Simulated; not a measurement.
Consider the ligand exchange at a Ga–N bond: `CC[NH][GaH2]` + CH₃NH₂ → `C[NH][GaH2]` + `CCN`.

Program: an electronic-structure code. Geometries: PBE0-D4/def2-TZVP. ΔE: electronic, gas phase. CCSD(T)/CBS is the MP2 limit (def2-TZVPP, def2-QZVPP) plus CCSD(T) − MP2 in def2-TZVPP, frozen cores. Functionals use def2-TZVPP. HSE06 is defined as in plane-wave codes. For Ga outer-core shells are correlated without core-valence functions, which leaves a few kJ/mol of doubt a bond. Scalar relativity is left out up to krypton. One conformer a species, not always the lowest.

| level | ΔE (kJ/mol) |
| --- | --- |
| HSE06 | 0.3 |
| MP2/def2-SVP | 1.8 |

(1) What does CCSD(T)/CBS give? (Best estimate.)

Largest T1 diagnostic among the species: 0.015.

Results:

(1) Computed: +2.2 kJ/mol. The listed levels differ from it by -1.9, -0.4 kJ/mol.

Leaving LDA and LC-ωPBE aside and taking each functional with its dispersion term where it has one, the values, not all of them listed here, spread over 1.4 kJ/mol, from r2SCAN-D4 to BHLYP-D4.

CCSD(T)/CBS has its own doubt, a few kJ/mol and more with outer-core shells, so smaller differences from it don't rank the levels.

Wall-clock times of runs on species here (7 to 12 atoms): PBE0-D4/def2-TZVPP single point (4 runs), 1.1 to 6 s each; PBE0-D4/def2-TZVP vibrational analysis (4 runs), 25 s to 5.7 min each. They ran on 2 to 4 threads of Arm Neoverse V1 or Intel Xeon at 2.5 GHz (where recorded). Some hosts were shared with other jobs. The program was a development build.
